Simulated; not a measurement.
Neutral copernicium, configuration [Rn] 5f14 6d10 7s2 (a chosen configuration; the ground configuration is not known). All-electron calculation, scalar-relativistic Kohn-Sham, LDA (Slater exchange, Perdew-Wang correlation), spin-polarised, spherical densities, point nucleus. Program: a radial shooting solver on a logarithmic mesh with Libxc functionals.

Local quantities along the radius. ELF = 1/(1 + alpha^2) is the electron localisation function; alpha = (tau - tau_W)/tau_unif compares the Pauli kinetic energy density with that of the uniform gas (summed over spins); r v_xc is r times the local exchange-correlation potential of spin up (hartree bohr); -r V(r) is the screened charge that the Kohn-Sham potential of spin up presents (atomic units); s = |grad rho|/(2 (3 pi^2)^(1/3) rho^(4/3)) is the reduced gradient. tau is taken from the large components.

| r (bohr) | ELF | alpha | r v_xc | -r V(r) | s |
|---|---|---|---|---|---|
| 0.0005208 | 1.000 | 0.01009 | -0.1145 | 111.5 | 1.354 |
| 0.0007114 | 1.000 | 0.01277 | -0.1411 | 111.3 | 1.151 |
| 0.0009719 | 1.000 | 0.01663 | -0.1728 | 111.1 | 0.9971 |
| 0.001328 | 0.999 | 0.02256 | -0.2101 | 110.8 | 0.8847 |
| 0.001814 | 0.999 | 0.03228 | -0.2529 | 110.3 | 0.8082 |
| 0.002478 | 0.998 | 0.04954 | -0.3001 | 109.7 | 0.7640 |
| 0.003359 | 0.993 | 0.08202 | -0.3482 | 108.9 | 0.7504 |
| 0.004588 | 0.977 | 0.1535 | -0.3962 | 107.9 | 0.7643 |
| 0.006268 | 0.906 | 0.3229 | -0.4379 | 106.5 | 0.7954 |
| 0.008564 | 0.660 | 0.7175 | -0.4719 | 104.8 | 0.7953 |
| 0.0117 | 0.370 | 1.306 | -0.5099 | 102.5 | 0.6500 |
| 0.01586 | 0.372 | 1.299 | -0.5798 | 99.72 | 0.3878 |
| 0.02166 | 0.624 | 0.7759 | -0.6960 | 96.15 | 0.2856 |
| 0.02959 | 0.757 | 0.5665 | -0.8132 | 91.73 | 0.3699 |
| 0.04043 | 0.597 | 0.8213 | -0.8768 | 86.36 | 0.4788 |
| 0.05523 | 0.348 | 1.370 | -0.9286 | 79.98 | 0.3447 |
| 0.07546 | 0.572 | 0.8657 | -1.089 | 72.57 | 0.1958 |
| 0.1023 | 0.676 | 0.6922 | -1.220 | 64.44 | 0.3474 |
| 0.1397 | 0.360 | 1.333 | -1.225 | 55.41 | 0.3607 |
| 0.1909 | 0.564 | 0.8787 | -1.393 | 45.99 | 0.1669 |
| 0.2607 | 0.668 | 0.7056 | -1.484 | 36.75 | 0.4016 |
| 0.3562 | 0.297 | 1.539 | -1.335 | 28.23 | 0.4200 |
| 0.4866 | 0.605 | 0.8082 | -1.466 | 20.46 | 0.2226 |
| 0.6595 | 0.568 | 0.8726 | -1.488 | 13.94 | 0.4251 |
| 0.901 | 0.440 | 1.129 | -1.367 | 8.849 | 0.4719 |
| 1.231 | 0.542 | 0.9184 | -1.294 | 5.262 | 0.5019 |
| 1.682 | 0.527 | 0.9475 | -1.189 | 2.933 | 0.6401 |
| 2.297 | 0.471 | 1.060 | -1.034 | 1.617 | 0.9006 |
| 3.139 | 0.326 | 1.438 | -0.8156 | 0.9463 | 1.539 |
| 4.254 | 0.101 | 2.978 | -0.5566 | 0.5743 | 3.197 |
| 5.811 | 0.008 | 11.44 | -0.3006 | 0.3017 | 8.755 |
| 7.939 | 0.000 | 94.75 | -0.1172 | 0.1172 | 33.38 |

On this mesh the ELF has minima near r = 0.014, 0.055, 0.14, 0.36, 0.90 bohr, which separate the shells, and maxima near 0.030 (0.76), 0.088 (0.68), 0.22 (0.69), 0.57 (0.64), 1.4 (0.55).

Run time: the run behind this needed 0.54 s of wall time on one thread of Arm Neoverse N1. The host was shared with other jobs.
